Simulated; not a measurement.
`[F][In]([F])[Br]` + `C[O][In]([OH])[SH]` → `[OH][In]([F])[Br]` + `C[O][In]([F])[SH]`  (redistribution)

Computed with an electronic-structure code on PBE0-D4/def2-TZVP structures; ΔE is electronic, products minus reactants. CCSD(T)/CBS is the MP2 limit (def2-TZVPP, def2-QZVPP) plus CCSD(T) − MP2 in def2-TZVPP, frozen cores. DFT in def2-TZVPP. B3LYP here is the variant with VWN-RPA as its local correlation; programs differ in this. def2 core potentials past Kr. For Br, In outer-core shells are correlated without core-valence functions, which leaves a few kJ/mol of doubt a bond. Scalar relativity is left out up to krypton. Each species was taken in one conformer, which may not be the lowest.

`[F][In]([F])[Br]`:

Cartesian coordinates in Å:
```
F -0.853 1.328 1.175
In 0.034 0.064 0.026
F 1.840 0.558 -0.418
Br -1.020 -1.950 -0.782
```

`C[O][In]([OH])[SH]`:

Cartesian coordinates in Å:
```
C -1.590 -1.012 -0.135
O -0.768 -0.068 -0.782
In 0.896 0.591 0.040
O 1.352 -0.308 1.742
S 2.157 2.273 -1.037
H -1.035 -1.711 0.502
H -2.346 -0.519 0.490
H -2.114 -1.597 -0.898
H 2.177 -0.002 2.125
H 1.272 2.352 -2.046
```

`[OH][In]([F])[Br]`:

Cartesian coordinates in Å:
```
O -0.773 1.317 -0.374
In 0.393 -0.154 0.185
F 2.080 0.364 0.964
Br -0.102 -2.529 -0.020
H -1.598 1.002 -0.754
```

`C[O][In]([F])[SH]`:

```xyz
9

C     1.002    0.048    1.407
O    -0.120   -0.425    0.693
In   -0.503    0.163   -1.138
F     0.867    1.373   -1.810
S    -2.325   -0.441   -2.486
H     1.694    0.639    0.797
H     0.675    0.672    2.246
H     1.555   -0.807    1.813
H    -2.845   -1.221   -1.521
```

```csv
species,B3LYP energy (Eh)
`[F][In]([F])[Br]`,-2964.27180
`C[O][In]([OH])[SH]`,-780.12633
`[OH][In]([F])[Br]`,-2940.23546
`C[O][In]([F])[SH]`,-804.16718
```

(1) Work out ΔE.

Largest T1 diagnostic among the species: 0.016.

Answers

(1) ΔE = (-2940.23546) + (-804.16718) − (-2964.27180) − (-780.12633) = -0.00451 Eh = -11.8 kJ/mol. CCSD(T)/CBS gives -10.2 kJ/mol.

Wall-clock times of runs on species here (4 to 10 atoms): PBE0-D4/def2-TZVPP single point (4 runs), 1.3 to 4.9 s each on 2 to 4 threads; MP2/def2-QZVPP single point (4 runs), 6.5 to 19 s each on 2 to 4 threads, plus one NVIDIA H100 GPU for one of the runs; PBE0-D4/def2-TZVP relaxation (4 runs), 13 s to 2.2 min each on 2 to 4 threads, plus one NVIDIA H100 GPU for one of the runs; PBE0-D4/def2-TZVP vibrational analysis (3 runs), 43 s to 2 min each on 2 to 4 threads. They ran on AMD EPYC 7R13 or Intel Xeon at 2.8 GHz (where recorded). Some hosts and some GPUs were shared, so the times are rough. The program was a development build.
